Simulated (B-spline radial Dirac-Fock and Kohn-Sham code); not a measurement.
# Auger decay of the 2p1/2 hole in Lr³⁺

System: Lr³⁺, [Rn] 5f14.

Level of theory: independent-particle radiative and Coulomb Auger rates from relativistic LDA hole-state orbitals, with Dirac-Fock energies; a radial B-spline solver. Kinetic energies are configuration averages from the vacuum level; the two-hole energies are estimated from single-hole states.

```
transition  kinetic energy (eV)  width (meV)  share (%)
   L2-L3M3                706.5          201        3.5
   L2-L3M4               1372.5         1250       21.7
   L2-L3M5               1687.0          263        4.6
   L2-L3N2               4671.2          280        4.9
   L2-L3N4               5457.2          264        4.6
   L2-M1M2              13555.2          178        3.1
   L2-M2M2              13981.2          175        3.0
   L2-M2M3              15615.4          378        6.6
   L2-M2M4              16307.0          157        2.7
   L2-M2M5              16595.1          208        3.6
   L2-M3M4              17917.5          171        3.0
   L2-M4M4              18596.1          111        1.9
   L2-M4M5              18896.0          441        7.7
   L2-M2N3              20011.4          102        1.8
   L2-M4N5              22723.0          109        1.9
   L2-M5N4              22942.5         79.5        1.4
```

Coster-Kronig rates are the weakest part of this model and often come out 1.5 to 2.5 times too large. The listed channels hold 76 % of the non-radiative rate. Summed by principal shells, of 5.75 eV in all: LMM 33.0 %, LLM 29.7 %, LMN 15.4 %, LLN 12.2 %, LMO 3.6 %, LLO 2.8 %.

Values without a named source are computed, but for edge energies of neutral atoms, which are taken from tables.
